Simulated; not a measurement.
## Ligand exchange: Cd(CH3)(NH2) + C2H10OSi3 → Cd(CH3)(OH) + C2H11NSi3

Species: Cd(CH3)(NH2), singlet; C2H10OSi3 `C=C[Si](O)([SiH3])[SiH3]`, singlet; Cd(CH3)(OH), singlet; C2H11NSi3 `C=C[Si](N)([SiH3])[SiH3]`, singlet. The partners trade NH2 for OH: Cd–NH2 and Si–OH bonds give way to Cd–OH and Si–NH2.

Shapes, held fixed at every level: PBE0-D4/def2-TZVP. Flexible molecules stand in one conformer, not always the lowest. Programs: an electronic-structure code. Electronic energies: no zero-point or thermal term.

| level | kind | ΔE (kJ/mol) | less CCSD(T)/def2-TZVPP |
| --- | --- | --- | --- |
| PBE0-D4/def2-TZVPP | global hybrid | +11.7 | -4.7 |
| wB97X-V/def2-TZVPP | range-separated hybrid | +12.1 | -4.3 |
| B2PLYP/def2-TZVPP | double hybrid | +14.6 | -1.8 |
| MP2/def2-SVP | perturbation theory | +11.9 | -4.5 |
| CCSD/def2-SVP | coupled cluster or CI | +11.1 | -5.3 |
| CCSD/def2-TZVPP | coupled cluster or CI | +16.4 | 0.0 |
| CCSD(T)/def2-TZVPP | coupled cluster or CI | +16.4 | 0.0 |

The highest level, CCSD(T)/def2-TZVPP, gives ΔE = +16.4 kJ/mol; the levels span +11.1 to +16.4. The column of differences is taken from that level and isn't an error. No measured value is set beside it here. For atoms past krypton def2 sets carry core potentials with scalar relativity. Outer-core shells of Cd are correlated, in sets that cover them unevenly.

Timing: 21 timed runs behind this (inputs of 7 to 17 atoms) took 1.1 s to 2.3 min of wall time each (median 2.7 s), on 2 to 4 threads of Arm Neoverse V2 (where recorded), plus one NVIDIA H100 GPU for 11 of the runs. Some hosts and some GPUs were shared, and the program was a development build.
